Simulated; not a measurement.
The gradient vanishes at this geometry of [SeH3]+ (point group D3h).

```xyz
4

Se     0.0000     0.0000     0.0000
H      1.4645     0.0000     0.0000
H     -0.7322     1.2683     0.0000
H     -0.7322    -1.2683     0.0000
```
Charge +1, spin multiplicity 1.

Q: Minimum or saddle, according to PBE/def2-TZVP, restricted?

A: First-order saddle, 1079i cm⁻¹. Modes (cm⁻¹): 1079i, 906, 906, 2370, 2448, 2448. The lowest imaginary mode moves mainly H2, H3, H4. Stepping along it and relaxing lowers the energy by 1.65 eV: the bonds are kept, in a shape that is pyramidal, angles summing to 275° (that point against this one: sorted bond angles differing by up to 28°), and the point group is then C3v (minimum).
